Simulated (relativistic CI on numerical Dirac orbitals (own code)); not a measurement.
Calculated at this level of theory: Dirac-Coulomb-Breit CI, separate exchange-only KLI orbitals for each configuration, a model potential for QED, unscaled Slater integrals (own radial code, finite nucleus).

The strongest absorption lines from the ground level of an ion, among the configurations computed and to levels below about 667 eV (vacuum wavelength in Å, gf): 22.632 (6.4), 22.747 (3.5), 22.749 (0.33), 22.959 (3.3), 23.120 (3.4), 27.091 (0.47), 27.897 (0.33), 30.919 (0.33).

Problem. Which ion is it?
A. Lr62+
B. Mt70+
C. Mt66+
D. Mt68+

Solution. D. Mt68+ has 41 electrons and the ground level 4s²4p⁶4d⁵ ²D5/2; the strongest line goes to 4s²4p⁶4d⁴4f ²F°5/2. The pattern of lines fixes the number of electrons, and along that sequence the line energies rise steadily with the charge (about as its square where n changes within one kind of shell, about linearly where n is kept but much faster in heavy ions where fine structure, which grows about as Z⁴, sets the gap, and irregularly where shells cross), which fixes Z. Configurations outside the model, such as inner-shell arrays, can give stronger lines. At this charge energies of transitions that change n are usually good to better than 1 %, and those within a shell (Δn = 0) to a few per cent.

LS names give the leading component of a level, which can be under half, so a name can repeat, a term be missing and a line seem to break the LS rules.

The run behind this took 2.2 s of wall time on one thread of Intel Xeon Platinum 8488C (Sapphire Rapids). The host was shared, so the time is rough.
